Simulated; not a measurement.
Reactions of `C[CH2][Mg][Br]`.

Isolated molecules relaxed with PBE0-D4/def2-TZVP; ΔE leaves out vibrations. CCSD(T)/CBS is the MP2 limit (def2-TZVPP, def2-QZVPP) plus CCSD(T) − MP2 in def2-TZVPP, frozen cores. This one scheme is used for every species. Functionals use def2-TZVPP. For Br, Mg outer-core shells are correlated without core-valence functions, which leaves a few kJ/mol of doubt a bond. Scalar relativity is left out up to krypton. One conformer a species, not always the lowest.

```json
{"reaction": "`C[CH2][Mg][Br]` + `N[SiH2][SiH3]` → `CN[SiH2][SiH3]` + `[CH3][Mg][Br]`", "r2SCAN-D4 (kJ/mol)": "14", "ωB97M-V (kJ/mol)": "15", "MP2/CBS(def2) (kJ/mol)": "19", "PBE-D4 (kJ/mol)": "14", "CCSD(T)/CBS(def2) (kJ/mol)": "17"}
{"reaction": "`C[CH2][Mg][Br]` + acetaldehyde → `CCC(C)=O` + `[MgH][Br]`", "r2SCAN-D4 (kJ/mol)": "-27", "ωB97M-V (kJ/mol)": "-27", "MP2/CBS(def2) (kJ/mol)": "-14", "PBE-D4 (kJ/mol)": "-21", "CCSD(T)/CBS(def2) (kJ/mol)": "-18"}
{"reaction": "`C[CH2][Mg][Br]` + `CC(=N)O` → `COC(C)=N` + `[CH3][Mg][Br]`", "r2SCAN-D4 (kJ/mol)": "18", "ωB97M-V (kJ/mol)": "19", "MP2/CBS(def2) (kJ/mol)": "24", "PBE-D4 (kJ/mol)": "22", "CCSD(T)/CBS(def2) (kJ/mol)": "21"}
{"reaction": "`C[CH2][Mg][Br]` + `BBO` → `[OH][Mg][Br]` + `BBCC`", "r2SCAN-D4 (kJ/mol)": "-27", "ωB97M-V (kJ/mol)": "-18", "MP2/CBS(def2) (kJ/mol)": "-26", "PBE-D4 (kJ/mol)": "-13", "CCSD(T)/CBS(def2) (kJ/mol)": "-20"}
{"reaction": "`C[CH2][Mg][Br]` + `C=C(F)Cl` → `[F][Mg][Br]` + `C=C(Cl)CC`", "r2SCAN-D4 (kJ/mol)": "-252", "ωB97M-V (kJ/mol)": "-251", "MP2/CBS(def2) (kJ/mol)": "-280", "PBE-D4 (kJ/mol)": "-238", "CCSD(T)/CBS(def2) (kJ/mol)": "-265"}
{"reaction": "`C[CH2][Mg][Br]` + `[CH3][ZnH]` → `CC[CH2][ZnH]` + `[MgH][Br]`", "r2SCAN-D4 (kJ/mol)": "26", "ωB97M-V (kJ/mol)": "25", "MP2/CBS(def2) (kJ/mol)": "35", "PBE-D4 (kJ/mol)": "27", "CCSD(T)/CBS(def2) (kJ/mol)": "31"}
```

Largest T1 diagnostic: 0.014, for `[CH3][ZnH]`.

Wall-clock times of runs on species here (3 to 13 atoms): PBE-D4/def2-TZVPP single point (17 runs), 0.66 to 7 s each; r2SCAN-D4/def2-TZVPP single point (17 runs), 1.4 to 12 s each; B97M-V/def2-TZVPP single point (15 runs), 2.1 to 15 s each; wB97M-V/def2-TZVPP single point (17 runs), 2.9 to 19 s each; PBE0-D4/def2-TZVP relaxation (17 runs), 3.5 to 52 s each; PBE0-D4/def2-TZVP vibrational analysis (14 runs), 14 s to 2.9 min each. They ran on 2 to 4 threads of various AMD EPYC, Arm Neoverse and Intel Xeon processors (where recorded). Some hosts were shared, and the program was a development build.
